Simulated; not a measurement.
The numbers below are computed, except where a source is named.
All-electron atom: the nobelium ion No2.5+ in [Rn] 5f12.5 7p1 (fractional occupations, a model configuration).

Level of theory: scalar-relativistic Kohn-Sham, r2SCAN, spin-unpolarised, spherical densities, finite nucleus; meta-GGA in the generalised Kohn-Sham scheme; Fermi nuclear charge, rms radius 5.9 fm (estimated from 0.836 A^(1/3) + 0.57 fm) (a radial shooting solver on a logarithmic mesh with Libxc functionals).

Energy parts (Ry):
part                        energy
total                  -73088.4949
kinetic                 90330.3720
electron-nucleus      -188858.8972
Hartree                 26580.8061
exchange-correlation    -1140.7758

Orbitals (lengths in bohr, moments of r in powers of bohr; <r^-3> diverges for s and p1/2; r(max) is where P^2 peaks):
\begin{tabular}{lrrrr}
orbital & occ. & eigenvalue (Ry) & r(max) & <r^-3> \\ \hline
1s & 2 & -11034.23 & 0.006631 & - \\
2s & 2 & -2154.713 & 0.04083 & - \\
2p & 6 & -1715.475 & 0.03612 & 74760 \\
3s & 2 & -564.2052 & 0.1165 & - \\
3p & 6 & -444.7401 & 0.1220 & 18940 \\
3d & 10 & -357.0719 & 0.1005 & 1884 \\
4s & 2 & -154.2513 & 0.2584 & - \\
4p & 6 & -115.3117 & 0.2812 & 5260 \\
4d & 10 & -81.72857 & 0.2838 & 487.1 \\
4f & 14 & -48.26130 & 0.2425 & 112.6 \\
5s & 2 & -37.56224 & 0.5249 & - \\
5p & 6 & -25.07470 & 0.5888 & 1363 \\
5d & 10 & -13.42491 & 0.6537 & 107.6 \\
5f & 12.5 & -2.76198 & 0.7763 & 14.25 \\
6s & 2 & -7.04129 & 1.093 & - \\
6p & 6 & -4.05250 & 1.324 & 219.2 \\
7p & 1 & -1.16428 & 3.469 & 28.17 \\
\end{tabular}

The highest occupied level is 7p at -15.841 eV. The electron density at the nucleus is 1.636e+07 e/bohr^3 (large components only). The density falls to 0.001 e/bohr^3 at r = 4.50 bohr. Summed over all electrons, <r^2> = 61.08 bohr^2, which gives a Langevin (diamagnetic) susceptibility term of -48.4 x 10^-6 cm^3/mol.

Time and hardware: the calculation behind this took 0.22 s (wall time) on one thread (processor not recorded).
